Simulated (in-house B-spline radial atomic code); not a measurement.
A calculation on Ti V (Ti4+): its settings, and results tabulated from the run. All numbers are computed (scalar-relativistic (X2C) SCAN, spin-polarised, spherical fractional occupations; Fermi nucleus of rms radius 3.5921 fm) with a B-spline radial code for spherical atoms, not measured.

Command:
```bash
python run_scf.py task.json out
```
Settings (nuclear radius in fm, mass in u):
```
Z                22
configuration    [Ne] 3s2 3p6
hamiltonian      x2c
method           scan,scan
spin_polarised   True
nucleus          fermi
rms_radius       3.5921
atomic_mass      47.94794
speed_of_light   137.035999084
```

Output (hartree, bohr):
```
 radial grid: 67 intervals, B-splines of order 8, outer radius 14.6809 bohr

 iter        energy (Eh)    residual
    1        -850.421426    4.10e-02
    2        -850.424703    1.60e-03
    3        -850.424709    7.61e-04
    4        -850.424711    3.94e-04
    5        -850.424711    2.58e-05
    6        -850.424711    4.01e-06
    7        -850.424711    3.46e-07
    8        -850.424711    3.20e-08

 total energy                      -850.42471
 kinetic                             858.7264
 electron-nucleus                  -1987.0277
 Hartree                             318.7877
 exchange-correlation                -40.9111

 orbital      occ     eigenvalue          <r>       <r^2>       <1/r>       r_max
 1s up      1.000      -181.5364    0.0693531  0.00648391     22.0118     0.04527
 1s down    1.000      -181.5364    0.0693531  0.00648391     22.0118     0.04527
 2s up      1.000       -22.0438     0.323658    0.123961     4.59802      0.2685
 2s down    1.000       -22.0438     0.323658    0.123961     4.59802      0.2685
 2p up      3.000       -18.5449     0.289386    0.103289     4.45646      0.2197
 2p down    3.000       -18.5449     0.289386    0.103289     4.45646      0.2197
 3s up      1.000        -4.2632     0.975866     1.09071     1.44124      0.8578
 3s down    1.000        -4.2632     0.975866     1.09071     1.44124      0.8578
 3p up      3.000        -3.3200       1.0268     1.22537     1.32646      0.8828
 3p down    3.000        -3.3200       1.0268     1.22537     1.32646      0.8828
```

Radii and densities under X2C are those of the two-component orbitals, without the picture-change correction, which makes inner s shells of heavy atoms about 5 % too small.

Timing: the run behind this needed 0.17 s (wall time) on one thread (processor not recorded).
